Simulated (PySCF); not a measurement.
# Substituent chemical shifts

Parent skeleton `[CH:1]#[C:2][Si:3]1([CH3:4])[CH2:5][CH2:6][CH2:7]1`; one hydrogen on atom 6 is replaced by X. Hydrogens on one atom are averaged.

All values are calculated (PySCF): geometry: GFN2-xTB, PBE0/pcSseg-1 with gauge-including orbitals. Non-relativistic Hamiltonian, isolated molecule, one conformer, averaged over atoms made equivalent by symmetry, fast rotation or ring inversion.

References, each an isolated molecule treated in the same way: $^{13}$C (σ = 186.93 ppm), $^{29}$Si (σ = 349.16 ppm), $^{1}$H (σ = 31.72 ppm) against TMS.

Parent (X = H): C1 104.6, C2 92.1, Si3 -8.4, C4 2.2, C5/C7 19.3, C6 19.1, H(C1) 2.11, H(C4) 0.40, H(C5)/H(C7) 1.55 ppm. Effects are Δδ = δ(X) − δ(H), positive for deshielding.

Known members:
| X | C1 | C2 | Si3 | C4 | C5/C7 | C6 | H(C1) | H(C4) | H(C5)/H(C7) |
| --- | --- | --- | --- | --- | --- | --- | --- | --- | --- |
| OSiH3 | -0.5 | -0.8 | -27.2 | -2.4 | +11.7 | +49.5 | -0.02 | +0.02 | +0.38 |
| propynyl | -0.2 | -0.1 | -10.5 | -1.6 | +9.4 | +2.6 | +0.01 | +0.00 | +0.33 |
| CHF2 | +1.6 | -0.6 | -5.0 | -1.2 | +0.7 | +18.1 | +0.09 | +0.04 | +0.02 |

Four more derivatives gave (Δδ, ppm):
```json
{"compound": "1", "C1": "-0.7", "C2": "+1.3", "Si3": "-3.3", "C4": "-0.7", "C5/C7": "+3.3", "C6": "+16.0", "H(C1)": "-0.04", "H(C4)": "+0.01", "H(C5)/H(C7)": "+0.00"}
{"compound": "2", "C1": "-0.2", "C2": "-0.7", "Si3": "-14.4", "C4": "-0.8", "C5/C7": "+9.6", "C6": "+24.1", "H(C1)": "-0.05", "H(C4)": "+0.06", "H(C5)/H(C7)": "+0.18"}
{"compound": "3", "C1": "-0.7", "C2": "-0.5", "Si3": "-23.0", "C4": "-2.3", "C5/C7": "+9.0", "C6": "+55.3", "H(C1)": "-0.05", "H(C4)": "+0.00", "H(C5)/H(C7)": "+0.28"}
{"compound": "4", "C1": "-1.8", "C2": "+1.7", "Si3": "-8.5", "C4": "-3.4", "C5/C7": "+2.9", "C6": "+14.7", "H(C1)": "-0.10", "H(C4)": "+0.03", "H(C5)/H(C7)": "+0.02"}
```

Problem. Their substituents are CH2NH2, CH2OCH3, OC2H5, SCH3. Which is which?

Solution. 1: X = CH2NH2 (C#C[Si@]1(C)C[C@H](CN)C1); 2: X = SCH3 (C#C[Si@]1(C)C[C@@H](SC)C1); 3: X = OC2H5 (C#C[Si@]1(C)C[C@H](OCC)C1); 4: X = CH2OCH3 (C#C[Si@]1(C)C[C@@H](COC)C1).

Time and hardware: 8 timed runs behind this (PBE0/pcSseg-1 NMR shielding; inputs of 17 to 24 atoms) took 74 s to 4.1 min of wall time each (median 2.5 min), on one thread of Intel Xeon at 2.5 GHz or Intel Xeon at 2.7 GHz. The hosts were shared, so the times are rough.
